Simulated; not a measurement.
Reactions of CH$_{7}$NSSi, SMILES `CS[SiH2]N`.

Computed with an electronic-structure code on PBE0-D4/def2-TZVP structures; ΔE is electronic, products minus reactants. CBS: MP2 limit from def2 TZ/QZ plus the TZ coupled-cluster correction, frozen cores. This one scheme is used for every species. Functionals use def2-TZVPP. Triplets are unrestricted, without spin–orbit coupling. Each species was taken in one conformer, which may not be the lowest.

```csv
reaction,CCSD/CBS(def2) (kJ/mol),ωB97M-V (kJ/mol),B2PLYP (kJ/mol),ωB97X-V (kJ/mol),CCSD(T)/CBS(def2) (kJ/mol)
`CS[SiH2]N` → `[CH2]` (triplet) + `N[SiH2]S`,413,428,416,436,426
`CS[SiH2]N` + H₂S → `CS[SiH2]S` + NH₃,-9,-9,-7,-9,-11
`CS[SiH2]N` + `BO` → `BO[SiH2]SC` + NH₃,-37,-34,-35,-34,-37
`CS[SiH2]N` + `CBS` → `N[SiH2]CBS` + CH₃SH,51,49,53,50,50
`CS[SiH2]N` + `F[SiH]([SiH3])S` → `CS[SiH](F)[SiH3]` + `N[SiH2]S`,2,4,3,3,3
`CS[SiH2]N` + `N[SiH](N)Cl` → `N[SiH2]N[SiH](N)Cl` + CH₃SH,-9,-9,-8,-8,-8
`CS[SiH2]N` + `N[SiH](O)O` → `CN[SiH](O)O` + `N[SiH2]S`,28,29,29,27,30
```

Largest T1 diagnostic: 0.014, for `BO`.

Wall times of runs on species here: PBE0-D4/def2-TZVP vibrational analysis (12 runs), 1.9 s to 2.7 min each. They ran on 2 to 4 threads of various AMD EPYC, Arm Neoverse and Intel Xeon processors (where recorded). Some shared hosts; development build.
